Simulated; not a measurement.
Reaction (ligand exchange at the Si–C bond): `O[SiH]1C=C1[SiH3]` + `[NH2][Zn][OH]` → `[NH2][Zn][O][SiH3]` + `O[SiH]1C=C1`

Computed with an electronic-structure code on PBE0-D4/def2-TZVP structures; ΔE is electronic, products minus reactants. CBS: MP2 limit from def2 TZ/QZ plus the TZ coupled-cluster correction, frozen cores. Functionals use def2-TZVPP. B3LYP here is the variant with VWN-RPA as its local correlation; programs differ in this. Scalar relativity is left out up to krypton. One conformer a species, not always the lowest.

```json
{"level": "PBE0-D4", "ΔE (kcal/mol)": "-19.7", "difference from CCSD(T)/CBS": "2.2"}
{"level": "B2PLYP", "ΔE (kcal/mol)": "-22.6", "difference from CCSD(T)/CBS": "-0.7"}
{"level": "PBE0", "ΔE (kcal/mol)": "-20.3", "difference from CCSD(T)/CBS": "1.6"}
{"level": "B3LYP", "ΔE (kcal/mol)": "-22.2", "difference from CCSD(T)/CBS": "-0.3"}
{"level": "HF/def2-TZVPP", "ΔE (kcal/mol)": "-28.4", "difference from CCSD(T)/CBS": "-6.5"}
{"level": "MP2/def2-TZVPP", "ΔE (kcal/mol)": "-22.1", "difference from CCSD(T)/CBS": "-0.2"}
{"level": "CCSD(T)/def2-TZVPP", "ΔE (kcal/mol)": "-22.4", "difference from CCSD(T)/CBS": "-0.5"}
{"level": "HF/def2-QZVPP", "ΔE (kcal/mol)": "-28.7", "difference from CCSD(T)/CBS": "-6.8"}
{"level": "SCS-MP2/def2-QZVPP", "ΔE (kcal/mol)": "-23.2", "difference from CCSD(T)/CBS": "-1.3"}
{"level": "HF/CBS(def2)", "ΔE (kcal/mol)": "-28.7", "difference from CCSD(T)/CBS": "-6.8"}
{"level": "CCSD(T)/CBS", "ΔE (kcal/mol)": "-21.9", "difference from CCSD(T)/CBS": "0"}
```

Largest T1 diagnostic among the species: 0.017.

The D4 term adds +0.9 kcal/mol with B3LYP and +0.5 kcal/mol with PBE0; it sums over pairs of atoms, weighted by their polarisabilities, and B3LYP, whose exchange is more repulsive, gets the larger term. From PBE to PBE0 (25 % exact exchange), in def2-TZVPP and without D4, ΔE moves by −2.3 kcal/mol.

Wall times of runs on species here (6 to 11 atoms): PBE0-D4/def2-TZVPP single point (4 runs), 2.3 to 3.7 s each; MP2/def2-QZVPP single point (2 runs), 17 to 26 s each; PBE0-D4/def2-TZVP relaxation (4 runs), 23 s to 2.1 min each; PBE0-D4/def2-TZVP vibrational analysis (3 runs), 65 s to 1.9 min each; CCSD(T)/def2-TZVPP single point (2 runs), 52 s to 2.7 min each. They ran on 2 to 4 threads of Arm Neoverse V1 (where recorded). Some hosts were shared, so the times are rough. The program was a development build.
